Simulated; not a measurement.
Ac+, configuration [Rn] 7s1 7p1 (not the ground configuration). All-electron calculation, Dirac Kohn-Sham, HCTH/407, spin-unpolarised, spherical densities, point nucleus; open shells fill j = l - 1/2 first. Program: a radial shooting solver on a logarithmic mesh with Libxc functionals.

Normalised radial functions P(r) = r R(r) (large component), r in bohr:

r	6s1/2	7s1/2
0.002885	0.1043	0.0399
0.003413	0.1110	0.0425
0.004005	0.1163	0.0445
0.004737	0.1201	0.0460
0.005559	0.1212	0.0464
0.006576	0.1188	0.0455
0.007717	0.1122	0.0430
0.009129	0.0996	0.0381
0.01071	0.0812	0.0311
0.01257	0.0560	0.0214
0.01487	0.0219	0.0084
0.01745	-0.0170	-0.0065
0.02065	-0.0626	-0.0240
0.02423	-0.1069	-0.0409
0.02866	-0.1483	-0.0568
0.03363	-0.1755	-0.0672
0.03978	-0.1824	-0.0698
0.04669	-0.1605	-0.0614
0.05479	-0.1065	-0.0407
0.06481	-0.0176	-0.0066
0.07606	0.0855	0.0329
0.08997	0.1886	0.0723
0.1056	0.2505	0.0959
0.1249	0.2447	0.0934
0.1466	0.1554	0.0590
0.1734	-0.0131	-0.0058
0.2035	-0.1972	-0.0762
0.2388	-0.3328	-0.1276
0.2824	-0.3485	-0.1322
0.3315	-0.2105	-0.0775
0.3921	0.0588	0.0270
0.4601	0.3360	0.1323
0.5443	0.5166	0.1963
0.6387	0.4894	0.1762
0.7556	0.2336	0.0659
0.8867	-0.1534	-0.0893
1.041	-0.5533	-0.2335
1.231	-0.8552	-0.3089
1.444	-0.9606	-0.2720
1.709	-0.8835	-0.1205
2.005	-0.6915	0.0931
2.372	-0.4525	0.3262
2.784	-0.2570	0.4983
3.293	-0.1190	0.5902
3.864	-0.0478	0.5853
4.535	-0.0158	0.5001
5.364	-0.0038	0.3605
6.295	-0.0007	0.2311
7.446	-0.0001	0.1260
8.738	0.0000	0.0570
10.34	0.0000	0.0187
12.13	0.0000	0.0050
14.35	0.0000	0.0009
16.84	0.0000	0.0001

6s1/2: eigenvalue -48.894 eV, 5 radial nodes at r = 0.0163, 0.0667, 0.171, 0.379, 0.835 bohr, <r> = 1.59 bohr, 90 % of the charge inside 2.26 bohr. 7s1/2: eigenvalue -9.713 eV, 6 radial nodes at r = 0.0163, 0.0667, 0.171, 0.377, 0.811, 1.88 bohr, <r> = 3.92 bohr, 90 % of the charge inside 5.62 bohr.

The run behind this needed 0.2 s (wall time) on one thread of Arm Neoverse V2. The host was shared, so the time is rough.
